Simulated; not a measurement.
Species: the europium ion Eu4+. Configuration: [Xe] 4f5. All-electron calculation, scalar-relativistic Kohn-Sham, PBEsol, spin-polarised, spherical densities, point nucleus; open shells are filled with parallel spins first (spin-orbit coupling, left out, can overturn this in heavy ions). Program: a radial shooting solver on a logarithmic mesh with Libxc functionals.

Normalised radial functions P(r) = r R(r), r in bohr:

```
   r/bohr * 4d down, o 4f up (the largest magnitude, 1.38, reaches the edge; | marks zero, & curves that meet)
0.0009223                             &
 0.001409                             &
 0.002171                             &
 0.003317                             &
  0.00511                             &
 0.007808                             &
  0.01203                             &
  0.01838                             &
  0.02831                             o*
  0.04326                             o  *
  0.06663                             o      *
   0.1018                             | o          *
   0.1568                             |   o          *
   0.2396                             |     *   o
   0.3662              *              |                 o
    0.564  *                          |                     o
   0.8619           *                 |                 o
    1.328                        *    |          o
    2.029                            *|   o
    3.125                             *o
    4.775                             &
```

4d down: eigenvalue -184.51 eV, 1 radial node at r = 0.273 bohr, <r> = 0.648 bohr, 90 % of the charge inside 0.973 bohr. 4f up: eigenvalue -54.474 eV, 0 radial nodes, <r> = 0.816 bohr, 90 % of the charge inside 1.36 bohr.

Time and hardware: the calculation behind this needed 0.24 s (wall time) on one thread (processor not recorded).
